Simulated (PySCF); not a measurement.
A PySCF script (with the pyscf-properties extension) for the NMR shieldings of SMILES [SiH3]SCC#C[SiH2]C#[C][GeH3], C₅H₁₀GeSSi₂, on a GFN2-xTB geometry:

```python
import basis_set_exchange as bse
import numpy as np
from pyscf import gto, dft
from pyscf.prop import nmr

atoms = """
Si   -4.406603    0.056379   -0.125262
S    -3.449622    0.972509   -1.807084
C    -1.972117   -0.119104   -2.009777
C    -1.135534   -0.100283   -0.842010
C    -0.488007   -0.049684    0.173967
Si    0.529172    0.034238    1.713639
C     2.286050    0.257325    1.167271
C     3.431209    0.414070    0.805593
Ge    5.217137    0.656891    0.233155
H    -5.623230    0.836077    0.008701
H    -3.524788    0.147026    1.031152
H    -4.659753   -1.338843   -0.475029
H    -1.440949    0.278043   -2.875802
H    -2.330455   -1.127112   -2.226488
H     0.112922    1.194685    2.510117
H     0.397423   -1.228766    2.451227
H     6.002442   -0.573082    0.545892
H     5.236339    0.905222   -1.237438
H     5.808560    1.823987    0.950715
"""
names = dict.fromkeys(["Si", "S", "C", "Ge", "H"], "pcSseg-1")
basis = {el: gto.basis.parse(bse.get_basis(n, elements=[el], fmt="nwchem")) for el, n in names.items()}
mol = gto.M(atom=atoms, basis=basis, charge=0, verbose=0)
mf = dft.RKS(mol, xc="PBE0")
mf.grids.level = 2
mf.grids.alignment = dft.numint.BLKSIZE   # the property module wants whole blocks of grid points
mf.conv_tol = 1e-9
mf.kernel()

calc = nmr.RKS(mf)   # GIAO
C = mf.mo_coeff
Co = C[:, mf.mo_occ > 0]
resp = mf.gen_response(singlet=True, hermi=2)
def vind(x):   # induced exchange potential for any number of trial vectors
    d = np.einsum("pi,xij,qj->xpq", C, 2 * x.reshape(-1, C.shape[1], Co.shape[1]), Co, optimize=True)
    return np.einsum("xpq,pi,qj->xij", resp(d - d.transpose(0, 2, 1)), C, Co, optimize=True).ravel()
mo1, _ = nmr.rhf.solve_mo1(calc, with_cphf=vind)
sigma = calc.kernel(mo1)
for i, s in enumerate(sigma):   # ppm
    w = np.linalg.eigvalsh((s + s.T) / 2)
    print("%2d %-2s iso %8.1f  s11 %8.1f  s22 %8.1f  s33 %8.1f" % (i, mol.atom_pure_symbol(i), w.mean(), *w))
```

Q: Give the expected output.

A: 
```
 0 Si iso    406.7  s11    363.0  s22    401.9  s33    455.1
 1 S  iso    636.0  s11    457.5  s22    552.9  s33    897.7
 2 C  iso    164.2  s11    148.9  s22    167.6  s33    176.1
 3 C  iso     75.7  s11    -29.8  s22    -12.2  s33    269.2
 4 C  iso     98.8  s11     17.8  s22     31.0  s33    247.6
 5 Si iso    443.7  s11    439.2  s22    441.1  s33    450.8
 6 C  iso     72.5  s11    -28.3  s22    -22.9  s33    268.8
 7 C  iso     74.1  s11    -22.8  s22    -19.6  s33    264.7
 8 Ge iso   1616.9  s11   1587.3  s22   1589.6  s33   1674.0
 9 H  iso     27.3  s11     23.8  s22     24.8  s33     33.3
10 H  iso     26.9  s11     22.6  s22     26.8  s33     31.3
11 H  iso     27.2  s11     23.7  s22     24.8  s33     33.2
12 H  iso     28.2  s11     21.5  s22     27.4  s33     35.7
13 H  iso     28.4  s11     22.3  s22     27.9  s33     35.0
14 H  iso     26.9  s11     23.1  s22     26.2  s33     31.5
15 H  iso     27.0  s11     23.2  s22     26.0  s33     31.8
16 H  iso     27.8  s11     20.8  s22     23.0  s33     39.5
17 H  iso     27.8  s11     20.7  s22     23.4  s33     39.2
18 H  iso     27.8  s11     20.8  s22     23.0  s33     39.5
```

These numbers come from an equivalent density-fitted implementation of the same equations, which agrees with the script to about 0.01 ppm for H and up to a few tenths of a ppm for heavy atoms, so last digits may differ.

Relativistic effects, spin–orbit coupling among them, are left out; they matter for Ge and for the light atoms bonded to it.

Size and cost of the density-fitted run: 248 basis functions, 2.4 min wall time on 1 thread of an Arm Neoverse N1, shared host; peak memory 1.2 GiB.
